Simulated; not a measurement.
Results of a calculation; reference values are marked as such.
Species: the dubnium ion Db6+. Configuration: [Rn] 5f12 6d1 (not the ground configuration).

Level of theory: scalar-relativistic Kohn-Sham, BLYP, spin-polarised, spherical densities, finite nucleus; open shells are filled with parallel spins first (spin-orbit coupling, left out, can overturn this in heavy ions); Fermi nuclear charge, rms radius 5.96 fm (estimated from 0.836 A^(1/3) + 0.57 fm) (a radial shooting solver on a logarithmic mesh with Libxc functionals).

Energy parts (eV):
| part | energy |
|---|---|
| total | -1073236.02 |
| kinetic | 1350914.94 |
| electron-nucleus | -2789852.21 |
| Hartree | 382072.43 |
| exchange-correlation | -16371.18 |

Orbitals (lengths in bohr, moments of r in powers of bohr):
[
 {"orbital": "1s down", "occ.": "1", "eigenvalue (eV)": "-161724.4", "<r>": "0.01105"},
 {"orbital": "1s up", "occ.": "1", "eigenvalue (eV)": "-161724.4", "<r>": "0.01105"},
 {"orbital": "2s up", "occ.": "1", "eigenvalue (eV)": "-31986.38", "<r>": "0.04635"},
 {"orbital": "2s down", "occ.": "1", "eigenvalue (eV)": "-31986.32", "<r>": "0.04635"},
 {"orbital": "2p up", "occ.": "3", "eigenvalue (eV)": "-25090.09", "<r>": "0.04520"},
 {"orbital": "2p down", "occ.": "3", "eigenvalue (eV)": "-25090.03", "<r>": "0.04520"},
 {"orbital": "3s up", "occ.": "1", "eigenvalue (eV)": "-8470.294", "<r>": "0.1202"},
 {"orbital": "3s down", "occ.": "1", "eigenvalue (eV)": "-8469.872", "<r>": "0.1202"},
 {"orbital": "3p up", "occ.": "3", "eigenvalue (eV)": "-6610.041", "<r>": "0.1279"},
 {"orbital": "3p down", "occ.": "3", "eigenvalue (eV)": "-6609.581", "<r>": "0.1278"},
 {"orbital": "3d up", "occ.": "5", "eigenvalue (eV)": "-5319.363", "<r>": "0.1173"},
 {"orbital": "3d down", "occ.": "5", "eigenvalue (eV)": "-5318.978", "<r>": "0.1173"},
 {"orbital": "4s up", "occ.": "1", "eigenvalue (eV)": "-2383.692", "<r>": "0.2572"},
 {"orbital": "4s down", "occ.": "1", "eigenvalue (eV)": "-2383.398", "<r>": "0.2572"},
 {"orbital": "4p up", "occ.": "3", "eigenvalue (eV)": "-1779.662", "<r>": "0.2835"},
 {"orbital": "4p down", "occ.": "3", "eigenvalue (eV)": "-1779.420", "<r>": "0.2835"},
 {"orbital": "4d up", "occ.": "5", "eigenvalue (eV)": "-1287.816", "<r>": "0.2927"},
 {"orbital": "4d down", "occ.": "5", "eigenvalue (eV)": "-1287.540", "<r>": "0.2927"},
 {"orbital": "4f up", "occ.": "7", "eigenvalue (eV)": "-807.0103", "<r>": "0.2805"},
 {"orbital": "4f down", "occ.": "7", "eigenvalue (eV)": "-806.5887", "<r>": "0.2804"},
 {"orbital": "5s up", "occ.": "1", "eigenvalue (eV)": "-635.3258", "<r>": "0.5149"},
 {"orbital": "5s down", "occ.": "1", "eigenvalue (eV)": "-634.1027", "<r>": "0.5146"},
 {"orbital": "5p up", "occ.": "3", "eigenvalue (eV)": "-438.0422", "<r>": "0.5880"},
 {"orbital": "5p down", "occ.": "3", "eigenvalue (eV)": "-436.5569", "<r>": "0.5877"},
 {"orbital": "5d up", "occ.": "5", "eigenvalue (eV)": "-264.4203", "<r>": "0.6701"},
 {"orbital": "5d down", "occ.": "5", "eigenvalue (eV)": "-262.8120", "<r>": "0.6699"},
 {"orbital": "6s up", "occ.": "1", "eigenvalue (eV)": "-161.2939", "<r>": "1.079"},
 {"orbital": "6s down", "occ.": "1", "eigenvalue (eV)": "-159.8297", "<r>": "1.079"},
 {"orbital": "6p up", "occ.": "3", "eigenvalue (eV)": "-110.1583", "<r>": "1.317"},
 {"orbital": "6p down", "occ.": "3", "eigenvalue (eV)": "-108.7778", "<r>": "1.318"},
 {"orbital": "5f up", "occ.": "7", "eigenvalue (eV)": "-104.0951", "<r>": "0.8519"},
 {"orbital": "5f down", "occ.": "5", "eigenvalue (eV)": "-102.4683", "<r>": "0.8525"},
 {"orbital": "6d up", "occ.": "1", "eigenvalue (eV)": "-66.8281", "<r>": "1.726"},
 {"orbital": "6d down", "occ.": "0", "eigenvalue (eV)": "-65.6433", "<r>": "1.737"}
]

The highest occupied level is 6d up at -66.828 eV. Spin moment in Bohr magnetons: 3. The spin density at the nucleus is -48.59 e/bohr^3 (1s -0.16, 2s -5.21, 3s -20.14, 4s 20.62, 5s -56.47, 6s 12.77). The electron density at the nucleus is 2.138e+07 e/bohr^3 (large components only). The density falls to 0.001 e/bohr^3 at r = 2.99 bohr. Summed over all electrons, <r^2> = 39.02 bohr^2, which gives a Langevin (diamagnetic) susceptibility term of -30.9 x 10^-6 cm^3/mol.

The run behind this took 0.36 s on one thread (processor not recorded).
